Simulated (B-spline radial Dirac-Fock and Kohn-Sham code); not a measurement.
**How core holes in Lr⁴⁺ decay**

System: the Lr⁴⁺ ion in the configuration [Rn] 5f13.

Level of theory: independent-particle radiative and Coulomb Auger rates from relativistic LDA hole-state orbitals, with Dirac-Fock energies; a radial B-spline solver.

Partial widths are in eV. Coster-Kronig decay leaves a hole in the same principal shell; its rates are the weakest part of the model, often 1.5 to 2.5 times too large and more for N holes. Holes without an open Auger channel, or with an unreliable SCF state, are not listed.

```csv
hole,radiative,Auger,Coster-Kronig,total,fluorescence yield,lifetime (fs)
K (1s),142,2.60,0,145,0.982,0.00455
L1 (2s),4.45,2.41,11.5,18.4,0.242,0.0358
L2 (2p1/2),7.44,3.17,2.59,13.2,0.564,0.0499
L3 (2p3/2),6.05,5.23,0,11.3,0.536,0.0583
M1 (3s),0.240,1.94,18.2,20.4,0.0118,0.0323
M2 (3p1/2),0.244,2.02,14.8,17.1,0.0143,0.0386
M3 (3p3/2),0.276,3.14,9.40,12.8,0.0215,0.0514
M4 (3d3/2),0.389,4.35,0.531,5.27,0.0738,0.125
M5 (3d5/2),0.353,4.71,0,5.07,0.0697,0.130
N1 (4s),0.0177,0.678,12.7,13.3,0.00133,0.0493
N2 (4p1/2),0.0205,0.726,11.9,12.6,0.00162,0.0521
N3 (4p3/2),0.0133,0.856,9.17,10.0,0.00133,0.0656
N4 (4d3/2),0.00971,1.01,5.41,6.42,?,?
N5 (4d5/2),0.00761,1.14,5.09,6.24,0.00122,0.106
```

Q: What are the fluorescence yield and the lifetime of the N4 (4d3/2) hole?

A: The yield is the radiative width over the total, 0.00151, and the lifetime is ħ/Γ = 0.102 fs.

Values without a named source are computed, but for edge energies of neutral atoms, which are taken from tables.
